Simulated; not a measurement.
Program: an electronic-structure code. Geometries: PBE0-D4/def2-TZVP. ΔE: electronic, gas phase. CBS: MP2 limit from def2 TZ/QZ plus the TZ coupled-cluster correction, frozen cores. This one scheme is used for every species. DFT in def2-TZVPP. Each species was taken in one conformer, which may not be the lowest.

`BSBC` + `O=CO` → `CBOC=O` + `BS`  (ligand exchange at a B–S bond)

```tsv
level	ΔE (kJ/mol)	difference from CCSD(T)/CBS
B97M-V	-41.2	0.1
ωB97M-V	-44.2	-2.9
PBE-QIDH	-37.2	4.1
PBE	-35.4	5.9
revPBE	-34.0	7.3
r2SCAN	-39.7	1.6
PBE0	-36.6	4.7
MP2/def2-TZVPP	-37.6	3.7
MP2/CBS(def2)	-35.0	6.3
CCSD/CBS(def2)	-43.5	-2.2
CCSD(T)/CBS	-41.3	0
```

What do rigid-rotor, harmonic-oscillator terms from PBE0-D4/def2-TZVP frequencies (298.15 K, 1 bar) make of the CCSD(T)/CBS value? (Estimate.)

The calculation gave: ΔZPE = -5.7 kJ/mol, ΔH = -46.7 kJ/mol, ΔS = 0 J/(mol·K), ΔG = -46.6 kJ/mol.

Largest T1 diagnostic among the species: 0.016.

At CCSD(T), def2-SVP lies −13.5 kJ/mol from the extrapolated value and def2-TZVPP −2.7 kJ/mol. In def2-TZVPP, CCSD(T) changes the Hartree–Fock value by +9.8 kJ/mol (the triples alone add +2.2 kJ/mol) and MP2 changes it by +16.1 kJ/mol. Leaving LDA and LC-ωPBE aside and taking each functional with its dispersion term where it has one, the values, not all of them listed here, spread over 18.6 kJ/mol, from CAM-B3LYP-D4 to revPBE-D4. LDA lies −4.3 kJ/mol from PBE without D4.

CCSD(T)/CBS has its own doubt, a few kJ/mol and more with outer-core shells, so smaller differences from it don't rank the levels.

Wall-clock times of runs on species here (5 to 10 atoms): revPBE-D4/def2-TZVPP single point (4 runs), 0.55 to 1.7 s each; LC-wPBE/def2-TZVPP single point (3 runs), 1.6 to 2.3 s each; B97M-V/def2-TZVPP single point (4 runs), 1.9 to 7 s each; PBE0-D4/def2-TZVP vibrational analysis (4 runs), 8 s to 1.9 min each. They ran on 2 threads of various AMD EPYC and Intel Xeon processors. The hosts were shared, and the program was a development build.
